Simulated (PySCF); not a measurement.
## NMR parameters of In(OMe2)H3

In(OMe2)H3, C2H9InO, point group Cs.

Geometry (Å), atoms numbered from 1 in this order:
```xyz
13

In    0.206   -0.353   -2.083
O     0.130   -0.223    0.295
C    -1.099   -0.462    0.941
C     0.937    0.740    0.933
H    -1.621   -1.246    0.377
H    -1.723    0.449    0.964
H    -0.928   -0.810    1.974
H     0.441    1.726    0.955
H     1.166    0.425    1.966
H     1.872    0.816    0.363
H     1.944   -0.318   -2.161
H    -0.676    1.125   -2.362
H    -0.650   -1.867   -2.160
```

GIAO calculations in PySCF 2.14 on the PBE0-D3(BJ)/def2-SVP structure: isolated species, scalar relativity only through the core potential, equivalent atoms averaged; basis pcSseg-1 (def2-TZVP on In).

Task: Give the isotropic shieldings (ppm) with KT2, PBE0.

Result: 
```csv
atoms,environment,KT2,PBE0
O2,"oxygen bonded to 2 C, In",322.7,336.9
C3/C4,"carbon bonded to O, 3 H",119.5,122.4
H11/H12/H13,hydrogen on a In bonded to O,25.49,25.88
H5/H6/H7/H8/H9/H10,hydrogen on a carbon bonded to O,27.77,27.93
HOMO–LUMO gap (eV),–,5.01,7.03
```

Task: And the chemical shifts, against references computed in the same way?

Result: 
| atoms | nucleus, reference | KT2 | PBE0 |
| --- | --- | --- | --- |
| O2 | ¹⁷O, H2O | 7.9 | -2.4 |
| C3/C4 | ¹³C, TMS | 63.7 | 62.1 |
| H11/H12/H13 | ¹H, TMS | 5.68 | 5.38 |
| H5/H6/H7/H8/H9/H10 | ¹H, TMS | 3.41 | 3.33 |

Task: Which part of the shielding of O2 depends on the functional?

Result: Diamagnetic: KT2 397, PBE0 398 ppm; paramagnetic: KT2 -74, PBE0 -61 ppm. The diamagnetic part, set mainly by inner electrons, hardly moves; the paramagnetic part goes with low-lying magnetically allowed excitations and carries the spread.

In is described by an effective core potential, so it has no shielding of its own here; spin–orbit effects on the atoms bonded to it, which can be large, are absent, and the values of these neighbours are rough. Experimental scales use liquid or dissolved standards, which lie at an offset from isolated H2O (liquid H2O: subtract about 36 ppm).

Wall times with 13 atoms in the input: PBE0/pcSseg-1 In:def2-TZVP NMR shielding, 9 s; KT2/pcSseg-1 In:def2-TZVP NMR shielding, 14 s. They ran on one thread (processor not recorded). Each time covers all that its run computed.
